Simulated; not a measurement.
All-electron atom: Pd4+ in [Kr] 4d4 5p2 (not the ground configuration). Calculated with a radial shooting solver on a logarithmic mesh with Libxc functionals: scalar-relativistic Kohn-Sham, revPBE, spin-polarised, spherical densities, point nucleus; open shells are filled with parallel spins first (spin-orbit coupling, left out, can overturn this in heavy ions).

Normalised radial functions P(r) = r R(r), r in bohr:

r           4s up  4p down    5p up
0.001663   0.0705   0.0018   0.0008
0.0022     0.0894   0.0030   0.0013
0.002911   0.1123   0.0049   0.0021
0.003852   0.1395   0.0081   0.0035
0.005097   0.1704   0.0133   0.0057
0.006744   0.2035   0.0218   0.0094
0.008923   0.2355   0.0353   0.0152
0.01181    0.2603   0.0563   0.0243
0.01562    0.2684   0.0883   0.0380
0.02067    0.2467   0.1347   0.0580
0.02735    0.1804   0.1978   0.0851
0.03618    0.0585   0.2752   0.1184
0.04788   -0.1147   0.3550   0.1525
0.06335   -0.3039   0.4090   0.1754
0.08382   -0.4328   0.3912   0.1670
0.1109    -0.3978   0.2503   0.1053
0.1467    -0.1309  -0.0311  -0.0169
0.1942     0.3010  -0.3821  -0.1673
0.2569     0.6447  -0.6196  -0.2636
0.3399     0.5798  -0.5256  -0.2088
0.4533    -0.0147  -0.0120   0.0299
0.5998    -0.7807   0.6653   0.3129
0.7936    -1.2110   1.1135   0.4175
1.05      -1.0622   1.0790   0.1856
1.389     -0.5919   0.6904  -0.2863
1.838     -0.2067   0.2939  -0.6876
2.432     -0.0421   0.0786  -0.7529
3.218     -0.0043   0.0114  -0.4887
4.258     -0.0002   0.0008  -0.1894
5.634     0.0000   0.0000  -0.0395
7.455     0.0000   0.0000  -0.0036

4s up: eigenvalue -158.25 eV, 3 radial nodes at r = 0.0401, 0.161, 0.451 bohr, <r> = 0.922 bohr, 90 % of the charge inside 1.33 bohr. 4p down: eigenvalue -118.28 eV, 2 radial nodes at r = 0.143, 0.456 bohr, <r> = 0.991 bohr, 90 % of the charge inside 1.45 bohr. 5p up: eigenvalue -39.108 eV, 3 radial nodes at r = 0.142, 0.440, 1.18 bohr, <r> = 2.37 bohr, 90 % of the charge inside 3.37 bohr.

Cost: the calculation behind this took 0.26 s of wall time on one thread (processor not recorded).
